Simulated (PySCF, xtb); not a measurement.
B(H)(Me)2(SH2) (C₂H₉BS), SMILES CBC.S (of its parts, which are bonded in the computed structure), neutral, multiplicity 1.

GFN2-xTB (xtb) at its own geometry gives an orbital gap of 4.44 eV and a dipole moment of 3.19 D.

Coordinates come from a PBE-D3(BJ)/def2-SVP optimisation. The structure was generated by enumeration; whether it is a known compound was not checked.

Question: What does HF/def2-TZVP run with PySCF give? (Estimate from the structure and the level; the computed values follow.)

Answer: gap 14.08 eV (levels -11.21 and 2.87 eV), dipole 3.22 D.
